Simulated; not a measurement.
A geometry optimisation was started from the structure below. [AlH3]+ (intended: bonds Al1–H2, Al1–H3, Al1–H4), every atom displaced at random, sigma 0.10 A.

```xyz
4

Al     0.0416     0.0044    -0.0197
H      0.6576    -0.4508     1.3116
H     -0.2264     1.3955    -0.2525
H     -0.4728    -0.9492    -1.0394
```
Charge +1, spin multiplicity 2.

Problem. What does the optimisation end at, by frozen-core CCSD(T)/def2-TZVP, unrestricted?

Solution. After 15 energy evaluations the energy has fallen by 1.37 eV and the intended bonds are there. The end point (C2v): minimum.

Final geometry:
Bonds (Å): Al1–H2 1.673, Al1–H3 1.546, Al1–H4 1.673; angles (°): H2–Al1–H3 147.6, H2–Al1–H4 64.7, H3–Al1–H4 147.6.

At the end point <S²> of the reference = 0.78. Bonds are judged by distance (1.2 times the sum of covalent radii, 1.32 for bridging hydrogen, 1.5 where pieces are held stiffly; atoms across a flat four-ring of two O, N, S or halogen bridges, and doubly bridged s-block atoms, are not joined).
